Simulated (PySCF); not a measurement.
PySCF 2.14 output of an unrestricted revPBE calculation on a single atom or ion in aug-cc-pVTZ-X2C (10s9p7d4f, 100 functions), with scalar relativity by spin-free X2C-1e:

```
SCF conv_tol = 1e-09
number electrons alpha = 44  beta = 44
    Y. Zhang and W. Yang.,  Phys. Rev. Lett. 80, 890 (1998)
    J. P. Perdew, K. Burke, and M. Ernzerhof.,  Phys. Rev. Lett. 77, 3865 (1996)
    J. P. Perdew, K. Burke, and M. Ernzerhof.,  Phys. Rev. Lett. 78, 1396 (1997)
cycle= 1 E= -24263.5678566059  delta_E= -0.00353  |g|= 0.0271  |ddm|= 2.12
cycle= 2 E= -24263.5676854413  delta_E= 0.000171  |g|= 0.0278  |ddm|= 1.22
cycle= 3 E= -24263.5696122844  delta_E= -0.00193  |g|= 0.000729  |ddm|= 0.655
cycle= 4 E= -24263.5696148645  delta_E= -2.58e-06  |g|= 0.000327  |ddm|= 0.0179
cycle= 5 E= -24263.5696154021  delta_E= -5.38e-07  |g|= 5.35e-05  |ddm|= 0.0161
cycle= 6 E= -24263.5696154176  delta_E= -1.56e-08  |g|= 4.18e-06  |ddm|= 0.000885
cycle= 7 E= -24263.5696154177  delta_E= -4.37e-11  |g|= 5.29e-07  |ddm|= 0.000306
converged SCF energy = -24263.5696154177  <S^2> = -6.3948846e-14  2S+1 = 1
```

The run itself started from symmetry-adapted Hartree-Fock orbitals and held the occupation by maximum overlap, on a logarithmic radial grid, so the iterations belong to that start.

Problem. Which element, charge and spin multiplicity is this?

Solution. Fr⁻ (francium, charge -1), multiplicity 1; the state was [Rn] 7s2, closed-shell 1S.

Spin-orbit coupling, which splits the p, d and f shells strongly at this Z, is absent. At revPBE the highest occupied level has a positive energy, so only the finite basis holds that electron; in a semilocal or global hybrid functional this comes from self-interaction and does not mean that the real anion is unbound.
